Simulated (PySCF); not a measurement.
Job file and geometry (Å, from GFN2-xTB) of an NMR shielding run on SMILES C[C@H]1C[C@](BBr)(B(F)F)C1, C₅H₉B₂BrF₂, GIAO PBE0/pcSseg-1 NMR shielding, non-relativistic, gas phase (PySCF 2.14.0, density-fitted response routines); density fitting, a coarse starting grid and PySCF grid level 2 are the driver's defaults:

```
$ OMP_NUM_THREADS=1 python probes_run.py task.json out

{"job": {"kind": "nmr", "xc": "PBE0", "basis": "pcSseg-1"}, "charge": 0, "multiplicity": 1}
C     -2.081537    -0.851267    -0.775636
C     -1.272916     0.272014    -0.151166
C     -0.437020    -0.142970     1.073090
C      0.866704     0.201814     0.286394
B      1.860360    -1.001186     0.076540
Br     2.690142    -1.284839    -1.561433
B      1.716823     1.358602     0.949394
F      2.294725     2.319041     0.258021
F      1.919075     1.433964     2.250693
C      0.000947     0.655396    -0.924938
H     -1.449278    -1.715034    -0.971802
H     -2.884912    -1.156290    -0.108679
H     -2.519930    -0.525139    -1.716016
H     -1.923067     1.125257     0.049704
H     -0.531392    -1.193160     1.343330
H     -0.597111     0.461260     1.963355
H      2.094195    -1.742087     0.954543
H      0.159508     0.080576    -1.836723
H      0.084880     1.713300    -1.166133
```

**Question.** What does the program print?

**Answer.** 
```
coarse grid: 76440 points
cycle   1  E = -3018.4268804464  dE =  6.082e-02  |g| = 9.552e-01  |ddm| = 4.070e+00
cycle   2  E = -3018.3819434247  dE =  4.494e-02  |g| = 9.648e-01  |ddm| = 9.850e-01
cycle   3  E = -3018.5145405047  dE = -1.326e-01  |g| = 1.822e-01  |ddm| = 6.433e-01
cycle   4  E = -3018.5191804644  dE = -4.640e-03  |g| = 3.998e-02  |ddm| = 1.146e-01
cycle   5  E = -3018.5193885027  dE = -2.080e-04  |g| = 1.028e-02  |ddm| = 3.384e-02
cycle   6  E = -3018.5194135601  dE = -2.506e-05  |g| = 2.471e-03  |ddm| = 1.233e-02
cycle   7  E = -3018.5194150473  dE = -1.487e-06  |g| = 7.679e-04  |ddm| = 3.132e-03
final grid: 163088 points
cycle   8  E = -3018.5194641262  dE = -5.820e-08  |g| = 9.463e-04  |ddm| = 3.000e-03
cycle   9  E = -3018.5194639631  dE =  1.631e-07  |g| = 1.235e-03  |ddm| = 2.006e-03
cycle  10  E = -3018.5194643546  dE = -3.915e-07  |g| = 1.121e-04  |ddm| = 1.204e-03
cycle  11  E = -3018.5194643574  dE = -2.753e-09  |g| = 9.515e-06  |ddm| = 1.049e-04
cycle  12  E = -3018.5194643574  dE = -8.640e-12  |g| = 6.054e-06  |ddm| = 1.662e-05
converged SCF energy = -3018.5194643574

GIAO shielding tensors (ppm)
atom      isotropic    diamagn.    paramagn.     s11        s22        s33       span
  0 C      163.025     246.460     -83.434    149.592    155.570    183.914     34.322
  1 C      159.640     252.157     -92.517    153.695    158.304    166.921     13.226
  2 C      146.194     249.207    -103.013    118.834    140.430    179.319     60.486
  3 C      144.070     263.402    -119.332    108.495    146.033    177.680     69.185
  4 B       19.937     188.737    -168.799    -41.381     -1.038    102.231    143.612
  5 Br    2049.137    3124.149   -1075.012   1331.481   1954.371   2861.557   1530.076
  6 B       72.814     194.098    -121.284     46.922     79.973     91.549     44.627
  7 F      240.132     467.814    -227.683     68.054    281.029    371.312    303.258
  8 F      239.334     467.418    -228.085     66.264    279.818    371.919    305.654
  9 C      144.415     249.313    -104.897    116.462    138.340    178.443     61.981
 10 H       31.016      30.574       0.442     27.038     31.546     34.463      7.425
 11 H       30.643      28.954       1.689     26.142     27.664     38.123     11.980
 12 H       30.642      29.048       1.594     26.460     27.577     37.891     11.431
 13 H       29.475      32.662      -3.188     25.038     28.576     34.810      9.773
 14 H       29.500      32.458      -2.958     26.120     28.581     33.798      7.677
 15 H       28.665      32.257      -3.592     24.983     27.811     33.202      8.220
 16 H       24.095      28.284      -4.189     21.207     24.183     26.896      5.690
 17 H       29.246      32.821      -3.575     25.446     29.652     32.640      7.195
 18 H       28.600      32.559      -3.959     25.938     27.570     32.292      6.354
```

Relativistic effects, spin–orbit coupling among them, are left out; they matter for Br and for the light atoms bonded to it.

Size and cost of the density-fitted run: 239 basis functions, 47 s wall time on 1 thread of an Arm Neoverse V2, shared host; peak memory 1.1 GiB.
